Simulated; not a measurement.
Reactions of CH$_{9}$BSi$_{2}$ (`C[SiH2]B[SiH3]`).

Program: an electronic-structure code. Geometries: PBE0-D4/def2-TZVP. ΔE: electronic, gas phase. CCSD(T)/CBS adds triple-zeta CCSD(T) − MP2 to the extrapolated MP2 energy (def2 sets, frozen cores). This one scheme is used for every species. Triplets are unrestricted, without spin–orbit coupling. One conformer a species, not always the lowest. Close contacts that the SMILES don't draw, and that count in the energies: H···B 1.28 Å in `B[SiH2]CB[SiH3]`.

Order these by ΔE at CCSD(T)/CBS, lowest first. (Estimate.)
A. `C[SiH2]B[SiH3]` + `O[SiH3]` → `C[SiH2]BO[SiH3]` + SiH₄
B. `C[SiH2]B[SiH3]` + CH₃NH₂ → `CNB[SiH3]` + `C[SiH3]`
C. `C[SiH2]B[SiH3]` + `OC([SiH3])S` → `[SiH3]OC([SiH3])S` + `B[SiH2]C`
D. `C[SiH2]B[SiH3]` + `OC(O)(O)F` → `OC(O)(F)O[SiH3]` + `B[SiH2]C`
E. `C[SiH2]B[SiH3]` → `[SiH3]B[SiH3]` + `[CH2]` (triplet)
F. `C[SiH2]B[SiH3]` + `B[SiH2]C` → `B[SiH2]CB[SiH3]` + `C[SiH3]`
G. `C[SiH2]B[SiH3]` + SiH₄ → `[SiH3]B[SiH2][SiH3]` + CH₄
H. `C[SiH2]B[SiH3]` + `NBF` → `NB(F)[SiH3]` + `B[SiH2]C`

B (-177.6 kJ/mol), A (-146.4 kJ/mol), C (-108.5 kJ/mol), D (-93.7 kJ/mol), F (-85.5 kJ/mol), G (-21.4 kJ/mol), H (+15.0 kJ/mol), E (+475.7 kJ/mol).

Largest T1 diagnostic: 0.015, for `[SiH3]B[SiH2][SiH3]`.

Wall times of runs on species here (3 to 15 atoms): PBE0-D4/def2-TZVP relaxation (19 runs), 0.85 s to 2.1 min each; PBE0-D4/def2-TZVP vibrational analysis (13 runs), 1.7 s to 3.5 min each. They ran on 2 to 4 threads of various AMD EPYC, Arm Neoverse and Intel Xeon processors (where recorded). Some hosts were shared, and the program was a development build.
